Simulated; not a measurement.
Gas-phase electronic energies from the program, PBE0-D4/def2-TZVP geometries. CCSD(T)/CBS adds triple-zeta CCSD(T) − MP2 to the extrapolated MP2 energy (def2 sets, frozen cores). One conformer a species, not always the lowest.

`CCCCCC(C)(C)C` + `OC(O)F` → `CCOC(O)F` + `CCCC(C)(C)C`  (substitution at a C–C bond)

```csv
species,CCSD(T)/def2-TZVPP energy (Eh)
`CCCCCC(C)(C)C`,-354.36123
`OC(O)F`,-289.85235
`CCOC(O)F`,-368.31965
`CCCC(C)(C)C`,-275.88155
```

Problem. Work out ΔE.

Solution. ΔE = (-368.31965) + (-275.88155) − (-354.36123) − (-289.85235) = 0.01238 Eh = +7.8 kcal/mol. CCSD(T)/CBS gives +8.1 kcal/mol.

Largest T1 diagnostic among the species: 0.011.

The D4 term adds +1.5 kcal/mol with B3LYP and +0.9 kcal/mol with PBE0; it sums over pairs of atoms, weighted by their polarisabilities, and B3LYP, whose exchange is more repulsive, gets the larger term. From PBE to PBE0 (25 % exact exchange), in def2-TZVPP and without D4, ΔE moves by +0.8 kcal/mol. In def2-TZVPP, CCSD(T) changes the Hartree–Fock value by +3.6 kcal/mol (the triples alone add +0.2 kcal/mol) and MP2 changes it by +5.0 kcal/mol.

B3LYP here is the variant with VWN-RPA as its local correlation; programs differ in this.

Wall times of runs on species here (7 to 29 atoms): PBE0-D4/def2-TZVPP single point (4 runs), 1.4 to 15 s each on 2 to 4 threads, plus one NVIDIA H100 GPU for 3 of the runs; PBE0-D4/def2-TZVP vibrational analysis, 60 s on 2 threads. They ran on AMD EPYC 7R13 or Arm Neoverse V1 (where recorded). Some hosts and some GPUs were shared, so the times are rough. The program was a development build.
